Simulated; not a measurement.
`FC(F)(F)C1=CC(C(F)(F)F)=[O+][Zn-]([Cl])[O]1` + `CB(F)[SiH3]` → `[F][Zn-]1[O]C(C(F)(F)F)=CC(C(F)(F)F)=[O+]1` + `CB([SiH3])Cl`  (redistribution)

Computed with an electronic-structure code on PBE0-D4/def2-TZVP structures; ΔE is electronic, products minus reactants. CCSD(T)/CBS adds triple-zeta CCSD(T) − MP2 to the extrapolated MP2 energy (def2 sets, frozen cores). Scalar relativity is left out up to krypton.

| level | ΔE (kJ/mol) |
| --- | --- |
| MP2/def2-QZVPP | 103.7 |
| SCS-MP2/def2-QZVPP | 105.3 |

Task: What does CCSD(T)/CBS give? (An estimate is asked.)

Result: The calculation gave: +107.7 kJ/mol. The listed levels differ from it by -4.0, -2.4 kJ/mol.

Largest T1 diagnostic among the species: 0.016.

From r2SCAN to r2SCAN0 (25 % exact exchange), in def2-TZVPP and without D4, ΔE moves by +5.6 kJ/mol. In def2-TZVPP, CCSD(T) changes the Hartree–Fock value by −22.5 kJ/mol (the triples alone add −3.0 kJ/mol) and MP2 changes it by −26.5 kJ/mol.

CCSD(T)/CBS has its own doubt, a few kJ/mol, so smaller differences from it don't rank the levels.

Wall-clock times of runs on species here: PBE0-D4/def2-TZVP vibrational analysis (4 runs), 98 s to 7.9 min each. They ran on 2 to 11 threads of AMD EPYC 7R13 (where recorded), plus one NVIDIA H100 GPU for 2 of the runs. Some shared hosts; development build.
